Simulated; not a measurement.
Which is lower?

The two ends of one reaction step of CH$_{7}$BFN, singlet (PBE0-D4/def2-TZVP).

A:

```
11
angstrom
B -0.1836 1.3308 -0.2020
N 0.0215 -0.0785 0.6173
C 0.1214 -1.2607 -0.2519
H -0.2631 2.1788 0.6689
H -1.2069 1.1667 -0.8431
H 0.8661 0.0171 1.1755
F 0.9683 1.4354 -0.9886
H -0.7530 -0.1732 1.2675
H 0.9353 -1.0955 -0.9547
H 0.3015 -2.1701 0.3235
H -0.8076 -1.3507 -0.8124
```

B:

B1  (-0.844, 1.176, -0.268)
N2  (-0.387, 0.030, 0.382)
C3  (-0.068, -1.245, -0.240)
H4  (-1.169, 2.115, 0.396)
H5  (-0.865, 1.187, -1.463)
H6  (1.406, 0.689, 0.460)
F7  (2.331, 0.784, 0.574)
H8  (-0.447, -0.015, 1.390)
H9  (-0.018, -1.106, -1.319)
H10  (0.896, -1.623, 0.107)
H11  (-0.835, -1.992, -0.019)
(Å)

Computed with an electronic-structure code (basis: def2-TZVPP); correlated methods freeze the cores. B3LYP uses VWN-RPA correlation.

(1) Which structure is lower at CCSD(T), and by how much? (An estimate is asked for; the value comes from the calculation.)

The T1 diagnostic stays at or below 0.012.

Answers

(1) The calculation gives: A, by 0.836 eV (electronic energy, against the other). By their contacts, A is CH₇BFN ([CH3][NH2][BH2][F]) and B is a complex of CH₆BN ([BH2][NH][CH3]) + HF.

All methods give the same order:

```
      method  E(B) − E(A) (eV)
       SPW92             0.970
      PBE-D4             0.782
     BLYP-D4             0.690
   r2SCAN-D4             0.876
      B97M-V             0.898
     PBE0-D4             0.848
    B3LYP-D4             0.760
  r2SCAN0-D4             0.906
    BHLYP-D4             0.842
CAM-B3LYP-D4             0.833
     wB97X-V             0.868
     wB97M-V             0.837
      B2PLYP             0.783
    PBE-QIDH             0.889
  RPA on PBE             0.831
          HF             0.791
         MP2             0.824
        CCSD             0.843
     CCSD(T)             0.836
```

Labels in which every atom is bracketed show which atoms are joined, not bond orders.

For scale, one of the runs: CCSD(T)/def2-TZVPP, 222 basis functions, launched by `dft run in.yaml --threads 4 --pin off --events-out ev --progress --plain --max-ram 9574MiB`. Time: 90 s of wall clock on 4 CPU threads of an Intel Xeon; the host was shared. Peak host memory: 3.7 GiB.
